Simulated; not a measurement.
A nudged elastic band was laid between two geometries of CH3AlCl2 + H2 (9 atoms, charge 0, multiplicity 1).

These are results of RHF/def2-SVP, not measurements.

- movable images: 7
- climbing image: yes
- spring: 5.0 eV/Å²
- optimiser: quadratic models (default)
- start path: through a guess of the saddle point
- force threshold: 0.05 eV/Å
- iteration limit: 60
- end points: relaxed

First end point:

```xyz
9
Properties=species:S:1:pos:R:3
Al 0.002 -0.414 0.072
Cl -0.001 -0.906 2.118
C 1.652 -0.059 -0.888
H 2.080 -0.998 -1.255
H 1.488 0.584 -1.755
H 2.400 0.407 -0.244
Cl -1.866 -0.411 -0.894
H -0.234 2.643 0.635
H -0.095 2.394 1.326
```

Last end point:

```xyz
9
Properties=species:S:1:pos:R:3
Al -0.002 0.794 -0.506
Cl 0.271 0.118 2.324
C 1.696 -0.023 -1.027
H 1.701 -1.105 -0.864
H 1.885 0.140 -2.094
H 2.541 0.408 -0.482
Cl -1.811 -0.274 -0.870
H -0.196 2.308 -0.123
H -0.661 0.875 2.757
```

Q: What changes between the two ends?

A: Bonds broken: Al1–Cl2, H8–H9. Bonds formed: Al1–H8, Cl2–H9. CH3AlCl2 + H2 becomes CH4AlCl + ClH.

Q: Give the energies along the band, and the barrier.

A: The forces met the threshold. The highest image is number 4 of 0 to 8, 1.89 eV above the first end and 0.66 eV above the last; the last end lies 1.23 eV above the first. A vibrational analysis at the climbing image gives one clearly imaginary mode, 1331i cm⁻¹: a first-order saddle point. The orbitals stay closed-shell, which can raise the energy where a bond breaks towards radicals; this wasn't checked here.

```json
{"image": "0", "path coordinate (Å)": "0.00", "energy (eV)": "0.00", "Al1–Cl2 (Å)": "2.10", "H8–H9 (Å)": "0.75", "Al1–H8 (Å)": "3.12"}
{"image": "1", "path coordinate (Å)": "0.54", "energy (eV)": "0.01", "Al1–Cl2 (Å)": "2.11", "H8–H9 (Å)": "0.75", "Al1–H8 (Å)": "2.64"}
{"image": "2", "path coordinate (Å)": "1.08", "energy (eV)": "0.12", "Al1–Cl2 (Å)": "2.13", "H8–H9 (Å)": "0.75", "Al1–H8 (Å)": "2.25"}
{"image": "3", "path coordinate (Å)": "1.62", "energy (eV)": "0.71", "Al1–Cl2 (Å)": "2.22", "H8–H9 (Å)": "0.79", "Al1–H8 (Å)": "1.92"}
{"image": "4", "path coordinate (Å)": "2.16", "energy (eV)": "1.89", "Al1–Cl2 (Å)": "2.45", "H8–H9 (Å)": "1.18", "Al1–H8 (Å)": "1.68"}
{"image": "5", "path coordinate (Å)": "2.69", "energy (eV)": "1.48", "Al1–Cl2 (Å)": "2.73", "H8–H9 (Å)": "1.78", "Al1–H8 (Å)": "1.59"}
{"image": "6", "path coordinate (Å)": "3.23", "energy (eV)": "1.28", "Al1–Cl2 (Å)": "2.86", "H8–H9 (Å)": "2.40", "Al1–H8 (Å)": "1.58"}
{"image": "7", "path coordinate (Å)": "3.76", "energy (eV)": "1.23", "Al1–Cl2 (Å)": "2.93", "H8–H9 (Å)": "2.98", "Al1–H8 (Å)": "1.57"}
{"image": "8", "path coordinate (Å)": "4.29", "energy (eV)": "1.23", "Al1–Cl2 (Å)": "2.92", "H8–H9 (Å)": "3.25", "Al1–H8 (Å)": "1.57"}
```

Q: What is the geometry of the highest image?

A: 
```xyz
9
Properties=species:S:1:pos:R:3
Al -0.052 0.413 -0.137
Cl 0.037 -0.011 2.272
C 1.677 0.055 -0.949
H 1.807 -1.016 -1.130
H 1.765 0.561 -1.916
H 2.504 0.392 -0.320
Cl -1.881 -0.328 -0.885
H -0.265 1.904 0.597
H -0.168 1.269 1.583
```

Q: What are the harmonic wavenumbers there?

A: 1331i, 71, 117, 147, 197, 343, 470, 506, 700, 739, 759, 1122, 1189, 1348, 1487, 1545, 1546, 1855, 3161, 3247, 3260 cm⁻¹.

The run took 2.2 min on 1 thread of Intel(R) Xeon(R) Platinum 8488C (Sapphire Rapids) (shared host), peak memory 0.19 GiB.
